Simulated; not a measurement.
The numbers below are computed, except where a source is named.
Valence configurations of Bh I (all share [Rn]). Code: a radial shooting solver on a logarithmic mesh with Libxc functionals. Model: scalar-relativistic Kohn-Sham, SCAN, spin-unpolarised, spherical densities, finite nucleus; meta-GGA in the generalised Kohn-Sham scheme; Fermi nuclear charge, rms radius 5.97 fm (estimated from 0.836 A^(1/3) + 0.57 fm). Energies are relative to 5f14 6d5 7s2; eigenvalues in eV.

valence               E (eV)    e(5f)   e(6d)   e(7p)   e(7s)
5f14 6d5 7s2           0.000  -36.144  -4.622       -  -7.742
5f14 6d5.5 7s1.5       1.621  -35.472  -4.239       -  -7.566
5f14 6d6 7s1           3.296  -34.865  -3.879       -  -7.251
5f14 6d4 7s2 7p1       4.597  -39.875  -7.426  -2.036  -9.842
5f14 6d5 7s1 7p1       7.175  -38.402  -6.534  -1.907  -9.188
5f14 6d5 7p2          14.505  -40.391  -8.074  -2.760       -
5f13.5 6d5.5 7s2      16.404  -38.988  -5.055       -  -7.856
5f13.5 6d5 7s2 7p0.5  18.721  -40.888  -6.532  -1.493  -8.992
5f13 6d6 7s2          34.023  -41.856  -5.480       -  -7.950
5f12 6d7 7s2          72.955  -47.637  -6.313       -  -8.094

NIST lists [Rn] 5f14 6d5 7s2 as the ground configuration; this level of theory agrees among the configurations tried. The energies are those of spherical spin-averaged densities, not of single terms.

Run times: 10 timed runs behind this needed 0.17 to 0.18 s of wall time each (median 0.17 s), on one thread (processor not recorded).
